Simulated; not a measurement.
Initial-state core-level shifts of neutral californium when its valence configuration changes from [Rn] 5f10 7s2. Calculated with a radial shooting solver on a logarithmic mesh with Libxc functionals: Dirac Kohn-Sham, LDA (Slater exchange, Perdew-Wang correlation), spin-unpolarised, spherical densities, finite nucleus; open shells fill j = l - 1/2 first; Fermi nuclear charge, rms radius 5.84 fm (estimated from 0.836 A^(1/3) + 0.57 fm). Shifts are changes of the shell-averaged eigenvalues in eV (positive: less bound); the change of the density at the nucleus, which sets a Mossbauer isomer shift, is in e/bohr^3, on a base of 1.023e+07.

| valence | 4p | 4d | 5s | 6p | density at nucleus |
|---|---|---|---|---|---|
| 5f9.5 7s2 7p0.5 | -3.590 | -3.590 | -3.580 | -2.479 | +140 |
| 5f10.5 7s1.5 | +2.562 | +2.562 | +2.565 | +1.675 | -196 |
| 5f9.5 6d1 7s1 7p0.5 | -2.724 | -2.723 | -2.701 | -1.586 | -129 |
| 5f9.5 6d0.5 7s2 | -2.519 | -2.518 | -2.502 | -1.392 | +98 |
| 5f10 7p2 | -2.334 | -2.334 | -2.338 | -2.388 | -403 |
| 5f10 7s1 7p1 | -1.230 | -1.230 | -1.232 | -1.261 | -188 |
| 5f9 7s1 7p2 | -8.516 | -8.516 | -8.478 | -6.051 | +58 |
| 5f10 6d1 7s1 | +0.417 | +0.418 | +0.430 | +0.478 | -227 |

Time and hardware: 9 timed runs behind this took 0.28 to 0.83 s of wall time each (median 0.3 s), on one thread (processor not recorded).
